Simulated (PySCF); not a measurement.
C₂H₈ClInS (SMILES S.[CH3][In]([CH3])[Cl]), singlet, geometry from GFN2-xTB (such geometries of metal compounds can be far from the true shape) (all electrons, no relativity).

PySCF was given this input:
```python
from pyscf import gto, scf, mcscf
import numpy

mol = gto.Mole()
mol.atom = '''
    In    0.30284934    0.43278781    0.13350332
    Cl    1.15325290   -1.28897929   -1.23219223
    C     0.88558087    0.10977742    2.26238675
    H     1.22164309   -0.91946648    2.37225602
    H     0.03601510    0.29418076    2.91577171
    H     1.69707081    0.78209515    2.53168542
    C    -0.49419133    2.10347573   -1.11138786
    H    -1.44437556    2.44963903   -0.71131548
    H    -0.63042220    1.73797222   -2.12740304
    H     0.21291173    2.92987957   -1.12030429
    S    -2.15335639   -1.03623780    0.26326917
    H    -2.03912559   -1.16437520   -1.05397789
    H    -1.39326913   -2.10359399    0.48059225
'''
mol.basis = 'sto-3g'
mol.verbose = 4
mol.build()

mf = scf.RHF(mol)
mf.kernel()
mc = mcscf.CASSCF(mf, 9, 10)
mc.fix_spin_(ss=0.0)
mc.kernel()
occ = numpy.linalg.eigvalsh(mc.fcisolver.make_rdm1(mc.ci, mc.ncas, mc.nelecas))[::-1]
ss = mc.fcisolver.spin_square(mc.ci, mc.ncas, mc.nelecas)[0]
print('natural occupations', occ.round(4), ' <S^2>', round(ss, 4))
```

Q: Give the SCF-reference dipole moment at the level CASSCF(10,9)/STO-3G (PySCF).

A: 3.81 D

Q: Estimate the total energy that CASSCF(10,9)/STO-3G returns for this input.

A: -6610.2548 Eh

Q: Predict the SCF-reference Mulliken (on the basis functions themselves) charges in atom order from CASSCF(10,9)/STO-3G.

A: In1 0.85, Cl2 -0.55, C3 -0.35, H4 0.04, H5 0.03, H6 0.03, C7 -0.35, H8 0.03, H9 0.04, H10 0.03, S11 0.14, H12 0.02, H13 0.03

Q: Give the number of basis functions at the level CASSCF(10,9)/STO-3G.

A: 63

Q: Predict the SCF-reference HOMO-LUMO gap from CASSCF(10,9)/STO-3G.

A: 15.24 eV

Q: What natural occupations of the active orbitals does CASSCF(10,9)/STO-3G give?

A: 2.00, 2.00, 1.99, 1.97, 1.97, 0.04, 0.02, 0.01, 0.01

Q: Roughly what does it cost on one core?

A: around 16 core-seconds (rough).
